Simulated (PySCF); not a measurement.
# Correlation energy of At²⁺ (astatine, charge +2)

Starting occupation: [Xe] 4f14 5d10 6s2 6p3, 6p1/2 with m_j = -1/2, +1/2, 6p3/2 with m_j = +3/2. Computed with PySCF 2.14 in x2c-SVPall-2c (7s11p7d2f, 89 functions), with X2C-1e with screened-nucleus spin-orbit coupling, Gaussian nucleus. Frozen: [Kr] 4d10 4f14; 23 electrons correlated; the 22 highest virtual spinors left out.

MP2 pair energies summed by pair of shells (mhartree):

```csv
pair,energy,share (%)
5d3/2-5d5/2,-95.54,24.7
5d5/2-5d5/2,-71.55,18.5
5d3/2-5d3/2,-31.70,8.2
5d5/2-6s1/2,-31.00,8.0
5d3/2-6s1/2,-20.47,5.3
5d5/2-6p1/2,-13.86,3.6
5d5/2-5p3/2,-10.82,2.8
6p1/2-6s1/2,-10.57,2.7
5p3/2-5p3/2,-9.96,2.6
5d3/2-6p1/2,-8.87,2.3
5p1/2-5p3/2,-7.93,2.1
6p3/2-6s1/2,-7.79,2.0
5d5/2-6p3/2,-7.11,1.8
5d3/2-5p3/2,-6.98,1.8
6s1/2-6s1/2,-6.58,1.7
6p1/2-6p3/2,-6.10,1.6
6p1/2-6p1/2,-6.07,1.6
5d5/2-5s1/2,-4.82,1.2
5d5/2-5p1/2,-4.37,1.1
5d3/2-6p3/2,-4.31,1.1
5d3/2-5s1/2,-3.03,0.8
5p3/2-6p1/2,-2.92,0.8
5d3/2-5p1/2,-2.91,0.8
5p3/2-6s1/2,-2.44,0.6
5p1/2-5p1/2,-1.95,0.5
5p3/2-5s1/2,-1.68,0.4
5s1/2-5s1/2,-1.13,0.3
5p1/2-5s1/2,-0.77,0.2
5p3/2-6p3/2,-0.75,0.2
5p1/2-6s1/2,-0.74,0.2
```

Total MP2 correlation energy: -386.31 mhartree.

This basis was not built for core-valence correlation, so the inner-shell part is incomplete.

Time and hardware: the PySCF run behind this took 0.76 s (wall time) on one thread of Arm Neoverse V2. The host was shared with other jobs, which can slow a run. Work shared with other runs, such as the integrals, isn't counted.
